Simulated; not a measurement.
# Nudged elastic band run: F₃H₅O₄W

input.yaml

```yaml
crystal:
  periodic: [false, false, false]
  atoms:
    - { symbol: W, position_ang: [0.044876, 0.061731, 0.300343] }
    - { symbol: F, position_ang: [-0.071686, 0.18702, 2.189347] }
    - { symbol: F, position_ang: [1.611867, -1.020665, 0.708056] }
    - { symbol: O, position_ang: [-0.381901, 1.96259, 0.202328] }
    - { symbol: H, position_ang: [-1.323917, 2.123285, -0.007729] }
    - { symbol: O, position_ang: [-1.842772, 0.151944, -0.122292] }
    - { symbol: H, position_ang: [-2.211496, -0.756265, -0.188233] }
    - { symbol: O, position_ang: [-0.618285, -1.770049, 0.209562] }
    - { symbol: H, position_ang: [0.141289, -2.363355, 0.398505] }
    - { symbol: F, position_ang: [0.719118, 0.092439, -1.453605] }
    - { symbol: O, position_ang: [1.901078, 1.406899, 0.6737] }
    - { symbol: H, position_ang: [2.429314, 1.047167, 1.413539] }
    - { symbol: H, position_ang: [1.534615, 2.278659, 0.935179] }
basis:
  gaussian: { orbitals: def2-SVP }
hamiltonian:
  xc: pbe
neb:
  order_check: false
  images: 5
  f_tol: 0.03
  max_iterations: 60
  final_atoms:
    - { symbol: W, position_ang: [0.14751132, 0.08745615, -0.18524575] }
    - { symbol: F, position_ang: [-0.71163762, 0.99111539, 3.18575776] }
    - { symbol: F, position_ang: [1.99133596, 0.14374078, -0.68892657] }
    - { symbol: O, position_ang: [-0.08975054, 1.76054659, -1.0475826] }
    - { symbol: H, position_ang: [-0.10760441, 1.88731041, -2.01460935] }
    - { symbol: O, position_ang: [-1.33247573, 0.25877113, 0.89535501] }
    - { symbol: H, position_ang: [-1.36568236, 0.53872039, 1.87927205] }
    - { symbol: O, position_ang: [0.33636811, -1.77938981, 0.10247044] }
    - { symbol: H, position_ang: [0.40736774, -2.43974496, -0.61262764] }
    - { symbol: F, position_ang: [-0.49932929, -0.54452402, -1.88245137] }
    - { symbol: O, position_ang: [1.01858521, 0.7262974, 1.50011511] }
    - { symbol: H, position_ang: [1.99009679, 0.81561704, 1.45151284] }
    - { symbol: H, position_ang: [0.14731482, 0.95548352, 2.67566006] }
  initial_path:
    images:
      - { positions_ang: [[0.044876, 0.061731, 0.300343], [-0.071686, 0.18702, 2.189347], [1.611867, -1.020665, 0.708056], [-0.381901, 1.96259, 0.202328], [-1.323917, 2.123285, -0.007729], [-1.842772, 0.151944, -0.122292], [-2.211496, -0.756265, -0.188233], [-0.618285, -1.770049, 0.209562], [0.141289, -2.363355, 0.398505], [0.719118, 0.092439, -1.453605], [1.901078, 1.406899, 0.6737], [2.429314, 1.047167, 1.413539], [1.534615, 2.278659, 0.935179]] }
      - { positions_ang: [[0.0388528, 0.04048263, 0.19770136], [-0.09567319, 0.13269793, 2.18811464], [1.69821305, -0.69238772, 0.51741734], [-0.23328487, 1.95423516, 0.12563601], [-1.05156647, 2.17476601, -0.26793434], [-1.8641831, 0.11244606, -0.13429325], [-2.24718566, -0.52933517, 0.12705315], [-0.41563487, -1.82721724, 0.14390272], [0.19286247, -2.33397455, 0.57078675], [0.53612623, 0.05364772, -1.58636684], [1.75700059, 1.44212604, 0.71412282], [2.33533041, 1.04898273, 1.40402758], [1.28124263, 1.8249304, 1.25853205]] }
      - { positions_ang: [[0.03282959, 0.01923426, 0.09505972], [-0.11966039, 0.07837585, 2.18688228], [1.78455911, -0.36411044, 0.32677869], [-0.08466873, 1.94588033, 0.04894401], [-0.77921594, 2.22624703, -0.52813969], [-1.8855942, 0.07294813, -0.14629449], [-2.28287533, -0.30240535, 0.44233929], [-0.21298475, -1.88438548, 0.07824344], [0.24443593, -2.30459411, 0.74306851], [0.35313445, 0.01485644, -1.71912867], [1.61292317, 1.47735308, 0.75454565], [2.24134682, 1.05079847, 1.39451616], [1.02787026, 1.3712018, 1.58188511]] }
      - { positions_ang: [[0.02680639, -0.00201411, -0.00758191], [-0.14364758, 0.02405378, 2.18564993], [1.87090516, -0.03583316, 0.13614003], [0.0639474, 1.93752549, -0.02774798], [-0.50686541, 2.27772804, -0.78834503], [-1.9070053, 0.03345019, -0.15829574], [-2.31856499, -0.07547552, 0.75762544], [-0.01033462, -1.94155372, 0.01258416], [0.2960094, -2.27521366, 0.91535026], [0.17014268, -0.02393483, -1.85189051], [1.46884576, 1.51258012, 0.79496847], [2.14736323, 1.0526142, 1.38500474], [0.77449788, 0.91747319, 1.90523816]] }
      - { positions_ang: [[0.06704136, 0.02780931, -0.06680319], [-0.33297759, 0.34640765, 2.5190192], [1.91104876, 0.02402482, -0.13888217], [0.01271475, 1.87853252, -0.36769286], [-0.37377841, 2.14758883, -1.1970998], [-1.71549544, 0.10855717, 0.19292118], [-2.00093745, 0.12925645, 1.13150764], [0.10523295, -1.88749908, 0.04254625], [0.33312885, -2.33005743, 0.40602429], [-0.05301465, -0.19746456, -1.86207746], [1.31875891, 1.25048588, 1.03001735], [2.09494108, 0.97361515, 1.40717411], [0.56543686, 0.9301433, 2.16204546]] }
      - { positions_ang: [[0.10727634, 0.05763273, -0.12602447], [-0.52230761, 0.66876152, 2.85238848], [1.95119236, 0.0838828, -0.41390437], [-0.03851789, 1.81953956, -0.70763773], [-0.24069141, 2.01744962, -1.60585457], [-1.52398558, 0.18366415, 0.5441381], [-1.6833099, 0.33398842, 1.50538985], [0.22080053, -1.83344445, 0.07250834], [0.37024829, -2.3849012, -0.10330167], [-0.27617197, -0.37099429, -1.87226442], [1.16867206, 0.98839164, 1.26506623], [2.04251894, 0.89461609, 1.42934347], [0.35637584, 0.94281341, 2.41885276]] }
      - { positions_ang: [[0.14751132, 0.08745615, -0.18524575], [-0.71163762, 0.99111539, 3.18575776], [1.99133596, 0.14374078, -0.68892657], [-0.08975054, 1.76054659, -1.0475826], [-0.10760441, 1.88731041, -2.01460935], [-1.33247573, 0.25877113, 0.89535501], [-1.36568236, 0.53872039, 1.87927205], [0.33636811, -1.77938981, 0.10247044], [0.40736774, -2.43974496, -0.61262764], [-0.49932929, -0.54452402, -1.88245137], [1.01858521, 0.7262974, 1.50011511], [1.99009679, 0.81561704, 1.45151284], [0.14731482, 0.95548352, 2.67566006]] }
```

Run as:

```bash
$ dft run input.yaml --threads 4 --pin off --max-ram 5120MiB --backend cpu --events-out ev --progress --plain --runs-dir out
```

Output, in part (warnings, iteration lines, the closing report on the highest movable image, with atoms numbered from 0):

```
NEB end point (image 0): max|allowed force component| = 1.169e-2 eV/Å (the criterion of neb.relax_end_points is 1.000e-2)
NEB end point (image 6): max|allowed force component| = 2.166e-2 eV/Å (the criterion of neb.relax_end_points is 1.000e-2)
NEB iter   1: max|band force component| = 7.785e1 eV/Å  barrier→ = 14.1481 eV  barrier← = 14.0541 eV  Δτ_max = 0.2000 Å  (293 SCF iters)
NEB iter   2: max|band force component| = 8.705e0 eV/Å  barrier→ = 4.9907 eV  barrier← = 4.8967 eV  Δτ_max = 0.2000 Å  (210 SCF iters)
NEB iter   3: max|band force component| = 5.496e0 eV/Å  barrier→ = 2.7759 eV  barrier← = 2.6819 eV  Δτ_max = 0.2000 Å  (201 SCF iters)
NEB iter   4: max|band force component| = 1.365e0 eV/Å  barrier→ = 1.8476 eV  barrier← = 1.7536 eV  Δτ_max = 0.2000 Å  (196 SCF iters)
NEB iter   5: max|band force component| = 9.970e-1 eV/Å  barrier→ = 1.4036 eV  barrier← = 1.3097 eV  Δτ_max = 0.2000 Å  (184 SCF iters)
NEB iter   6: max|band force component| = 6.896e0 eV/Å  barrier→ = 2.1952 eV  barrier← = 2.1012 eV  Δτ_max = 0.0991 Å  (194 SCF iters)
NEB iter   7: max|band force component| = 2.447e0 eV/Å  barrier→ = 1.3211 eV  barrier← = 1.2271 eV  Δτ_max = 0.2000 Å  (182 SCF iters)
NEB iter   8: max|band force component| = 1.034e0 eV/Å  barrier→ = 0.9784 eV  barrier← = 0.8845 eV  Δτ_max = 0.1913 Å  (178 SCF iters)
NEB iter   9: max|band force component| = 4.118e-1 eV/Å  barrier→ = 0.8606 eV  barrier← = 0.7666 eV  CI = image 3  Δτ_max = 0.2000 Å  (182 SCF iters)
NEB iter  10: max|band force component| = 6.252e-1 eV/Å  barrier→ = 1.1374 eV  barrier← = 1.0434 eV  CI = image 3  Δτ_max = 0.1015 Å  (181 SCF iters)
NEB iter  11: max|band force component| = 6.220e-1 eV/Å  barrier→ = 1.1209 eV  barrier← = 1.0270 eV  CI = image 3  Δτ_max = 0.1005 Å  (176 SCF iters)
NEB iter  12: max|band force component| = 8.244e-1 eV/Å  barrier→ = 1.0218 eV  barrier← = 0.9278 eV  CI = image 3  Δτ_max = 0.0499 Å  (170 SCF iters)
NEB iter  13: max|band force component| = 6.723e-1 eV/Å  barrier→ = 1.0014 eV  barrier← = 0.9074 eV  CI = image 3  Δτ_max = 0.0994 Å  (165 SCF iters)
NEB iter  14: max|band force component| = 6.547e-1 eV/Å  barrier→ = 0.9518 eV  barrier← = 0.8578 eV  CI = image 3  Δτ_max = 0.1963 Å  (162 SCF iters)
NEB iter  15: max|band force component| = 6.156e-1 eV/Å  barrier→ = 0.8439 eV  barrier← = 0.7499 eV  CI = image 3  Δτ_max = 0.1995 Å  (173 SCF iters)
NEB iter  16: max|band force component| = 5.133e-1 eV/Å  barrier→ = 0.7546 eV  barrier← = 0.6606 eV  CI = image 3  Δτ_max = 0.2000 Å  (178 SCF iters)
NEB iter  17: max|band force component| = 4.646e-1 eV/Å  barrier→ = 0.7382 eV  barrier← = 0.6442 eV  CI = image 3  Δτ_max = 0.1996 Å  (176 SCF iters)
NEB iter  18: max|band force component| = 8.470e-1 eV/Å  barrier→ = 0.8305 eV  barrier← = 0.7365 eV  CI = image 3  Δτ_max = 0.0999 Å  (189 SCF iters)
NEB iter  19: max|band force component| = 6.354e-1 eV/Å  barrier→ = 0.8486 eV  barrier← = 0.7546 eV  CI = image 3  Δτ_max = 0.1002 Å  (172 SCF iters)
NEB iter  20: max|band force component| = 8.030e-1 eV/Å  barrier→ = 0.8176 eV  barrier← = 0.7236 eV  CI = image 3  Δτ_max = 0.0504 Å  (167 SCF iters)
NEB iter  21: max|band force component| = 1.643e-1 eV/Å  barrier→ = 0.8117 eV  barrier← = 0.7177 eV  CI = image 3  Δτ_max = 0.0990 Å  (167 SCF iters)
NEB iter  22: max|band force component| = 1.810e-1 eV/Å  barrier→ = 0.8084 eV  barrier← = 0.7144 eV  CI = image 3  Δτ_max = 0.0499 Å  (166 SCF iters)
NEB iter  23: max|band force component| = 1.130e-1 eV/Å  barrier→ = 0.8067 eV  barrier← = 0.7127 eV  CI = image 3  Δτ_max = 0.0990 Å  (166 SCF iters)
NEB iter  24: max|band force component| = 6.826e-2 eV/Å  barrier→ = 0.8054 eV  barrier← = 0.7114 eV  CI = image 3  Δτ_max = 0.1950 Å  (167 SCF iters)
NEB iter  25: max|band force component| = 1.533e-1 eV/Å  barrier→ = 0.8045 eV  barrier← = 0.7105 eV  CI = image 3  Δτ_max = 0.0995 Å  (176 SCF iters)
NEB iter  26: max|band force component| = 1.591e-1 eV/Å  barrier→ = 0.8038 eV  barrier← = 0.7098 eV  CI = image 3  Δτ_max = 0.0505 Å  (165 SCF iters)
NEB iter  27: max|band force component| = 9.247e-2 eV/Å  barrier→ = 0.8034 eV  barrier← = 0.7094 eV  CI = image 3  Δτ_max = 0.0499 Å  (168 SCF iters)
NEB iter  28: max|band force component| = 1.187e-1 eV/Å  barrier→ = 0.8029 eV  barrier← = 0.7089 eV  CI = image 3  Δτ_max = 0.0503 Å  (166 SCF iters)
NEB iter  29: max|band force component| = 1.246e-1 eV/Å  barrier→ = 0.8028 eV  barrier← = 0.7088 eV  CI = image 3  Δτ_max = 0.0251 Å  (166 SCF iters)
NEB iter  30: max|band force component| = 1.004e-1 eV/Å  barrier→ = 0.8025 eV  barrier← = 0.7085 eV  CI = image 3  Δτ_max = 0.0501 Å  (162 SCF iters)
NEB iter  31: max|band force component| = 1.130e-1 eV/Å  barrier→ = 0.8021 eV  barrier← = 0.7081 eV  CI = image 3  Δτ_max = 0.0997 Å  (166 SCF iters)
NEB iter  32: max|band force component| = 1.309e-1 eV/Å  barrier→ = 0.8016 eV  barrier← = 0.7076 eV  CI = image 3  Δτ_max = 0.1942 Å  (158 SCF iters)
NEB iter  33: max|band force component| = 1.336e-1 eV/Å  barrier→ = 0.8012 eV  barrier← = 0.7073 eV  CI = image 3  Δτ_max = 0.1953 Å  (174 SCF iters)
NEB iter  34: max|band force component| = 1.027e-1 eV/Å  barrier→ = 0.8011 eV  barrier← = 0.7071 eV  CI = image 3  Δτ_max = 0.1998 Å  (171 SCF iters)
NEB iter  35: max|band force component| = 3.581e-1 eV/Å  barrier→ = 0.7999 eV  barrier← = 0.7059 eV  CI = image 3  Δτ_max = 0.1019 Å  (169 SCF iters)
NEB iter  36: max|band force component| = 2.892e-1 eV/Å  barrier→ = 0.7997 eV  barrier← = 0.7058 eV  CI = image 3  Δτ_max = 0.1007 Å  (165 SCF iters)
NEB iter  37: max|band force component| = 5.658e-1 eV/Å  barrier→ = 0.7971 eV  barrier← = 0.7032 eV  CI = image 3  Δτ_max = 0.0499 Å  (163 SCF iters)
NEB iter  38: max|band force component| = 9.266e-2 eV/Å  barrier→ = 0.7953 eV  barrier← = 0.7013 eV  CI = image 3  Δτ_max = 0.0995 Å  (164 SCF iters)
NEB iter  39: max|band force component| = 7.288e-2 eV/Å  barrier→ = 0.7942 eV  barrier← = 0.7003 eV  CI = image 3  Δτ_max = 0.0993 Å  (163 SCF iters)
NEB iter  40: max|band force component| = 8.771e-2 eV/Å  barrier→ = 0.7931 eV  barrier← = 0.6992 eV  CI = image 3  Δτ_max = 0.0503 Å  (165 SCF iters)
NEB iter  41: max|band force component| = 1.670e-1 eV/Å  barrier→ = 0.7920 eV  barrier← = 0.6980 eV  CI = image 3  Δτ_max = 0.0250 Å  (163 SCF iters)
NEB iter  42: max|band force component| = 8.376e-2 eV/Å  barrier→ = 0.7903 eV  barrier← = 0.6963 eV  CI = image 3  Δτ_max = 0.0501 Å  (167 SCF iters)
NEB iter  43: max|band force component| = 1.406e-1 eV/Å  barrier→ = 0.7893 eV  barrier← = 0.6954 eV  CI = image 3  Δτ_max = 0.0250 Å  (165 SCF iters)
NEB iter  44: max|band force component| = 7.454e-2 eV/Å  barrier→ = 0.7892 eV  barrier← = 0.6952 eV  CI = image 3  Δτ_max = 0.0498 Å  (165 SCF iters)
NEB iter  45: max|band force component| = 6.980e-2 eV/Å  barrier→ = 0.7884 eV  barrier← = 0.6944 eV  CI = image 3  Δτ_max = 0.0498 Å  (158 SCF iters)
NEB iter  46: max|band force component| = 7.220e-2 eV/Å  barrier→ = 0.7878 eV  barrier← = 0.6938 eV  CI = image 3  Δτ_max = 0.0250 Å  (164 SCF iters)
NEB iter  47: max|band force component| = 1.399e-1 eV/Å  barrier→ = 0.7875 eV  barrier← = 0.6935 eV  CI = image 3  Δτ_max = 0.0125 Å  (169 SCF iters)
NEB iter  48: max|band force component| = 8.082e-2 eV/Å  barrier→ = 0.7873 eV  barrier← = 0.6933 eV  CI = image 3  Δτ_max = 0.0249 Å  (169 SCF iters)
NEB iter  49: max|band force component| = 7.593e-2 eV/Å  barrier→ = 0.7872 eV  barrier← = 0.6932 eV  CI = image 3  Δτ_max = 0.0498 Å  (168 SCF iters)
NEB iter  50: max|band force component| = 7.467e-2 eV/Å  barrier→ = 0.7871 eV  barrier← = 0.6931 eV  CI = image 3  Δτ_max = 0.0992 Å  (149 SCF iters)
NEB iter  51: max|band force component| = 6.211e-2 eV/Å  barrier→ = 0.7871 eV  barrier← = 0.6931 eV  CI = image 3  Δτ_max = 0.1965 Å  (154 SCF iters)
NEB iter  52: max|band force component| = 3.717e-2 eV/Å  barrier→ = 0.7871 eV  barrier← = 0.6932 eV  CI = image 3  Δτ_max = 0.1507 Å  (157 SCF iters)
NEB iter  53: max|band force component| = 1.532e-1 eV/Å  barrier→ = 0.7881 eV  barrier← = 0.6942 eV  CI = image 3  Δτ_max = 0.0761 Å  (166 SCF iters)
NEB iter  54: max|band force component| = 2.129e-1 eV/Å  barrier→ = 0.7883 eV  barrier← = 0.6944 eV  CI = image 3  Δτ_max = 0.0381 Å  (156 SCF iters)
NEB iter  55: max|band force component| = 8.294e-2 eV/Å  barrier→ = 0.7873 eV  barrier← = 0.6933 eV  CI = image 3  Δτ_max = 0.0174 Å  (168 SCF iters)
NEB iter  56: max|band force component| = 6.991e-2 eV/Å  barrier→ = 0.7870 eV  barrier← = 0.6930 eV  CI = image 3  Δτ_max = 0.0178 Å  (168 SCF iters)
NEB iter  57: max|band force component| = 1.624e-2 eV/Å  barrier→ = 0.7868 eV  barrier← = 0.6929 eV  CI = image 3  Δτ_max = 0.0000 Å  (353 SCF iters)
Total energy: -18225.07144800 eV, -669.7590223167 hartree
Atom 0 at     0.209562     0.199510     0.174840 Å, force     0.013846    -0.002602     0.002614 eV/Å
Atom 1 at     0.406123    -0.523777     2.426904 Å, force    -0.003850    -0.000661    -0.001158 eV/Å
Atom 2 at     2.038775    -0.311062     0.118806 Å, force    -0.002289    -0.000193    -0.000869 eV/Å
Atom 3 at     0.414454     1.818849    -0.827068 Å, force    -0.000521     0.001883    -0.001337 eV/Å
Atom 4 at     0.291534     1.680647    -1.789279 Å, force     0.000941     0.000030    -0.000803 eV/Å
Atom 5 at    -1.588064     0.547096     0.679950 Å, force    -0.002914     0.003369     0.003628 eV/Å
Atom 6 at    -2.153784    -0.142579     1.075620 Å, force     0.000305    -0.001863    -0.002427 eV/Å
Atom 7 at    -0.213067    -1.674267     0.279586 Å, force    -0.004397    -0.001343     0.001630 eV/Å
Atom 8 at    -0.313928    -2.088959    -0.600607 Å, force     0.000109     0.000724    -0.000601 eV/Å
Atom 9 at    -0.059838    -0.313969    -1.682490 Å, force     0.000794    -0.000014    -0.000110 eV/Å
Atom 10 at     0.810122     1.506702     1.588906 Å, force     0.003145     0.016005     0.010614 eV/Å
Atom 11 at     1.333947     2.277613     1.304448 Å, force    -0.008182    -0.001586    -0.013539 eV/Å
Atom 12 at     0.756264     0.425596     2.509084 Å, force     0.003013    -0.013749     0.002358 eV/Å
Dipole moment:    -0.244588     0.205133    -0.067557 e Å
```

The forces met the threshold. The profile has 2 maxima (images 1, 3) with wells between them (image 2): this band takes more than one step, which may be the mechanism or a detour left from its start path. A vibrational analysis at the climbing image gives one clearly imaginary mode, 78i cm⁻¹: a first-order saddle point. The orbitals stay closed-shell, which can raise the energy where a bond breaks towards radicals; this wasn't checked here.

Final band (atoms are numbered from 1 in the order of the input):

```tsv
image	path coordinate (Å)	energy (kJ/mol)	W1–F2 (Å)	O11–H13 (Å)	F2–H13 (Å)
0	0.00	0.0	1.90	0.98	2.92
1	3.00	49.4	1.89	0.98	3.24
2	6.01	24.0	1.91	0.99	3.33
3	9.01	75.9	2.37	1.42	1.02
4	10.38	61.0	3.11	1.62	0.96
5	11.75	18.4	3.42	1.53	0.99
6	13.12	9.1	3.59	1.48	1.00
```

The run took 11 min on 4 threads of Arm Neoverse V2, on a shared host, peak memory 0.24 GiB.
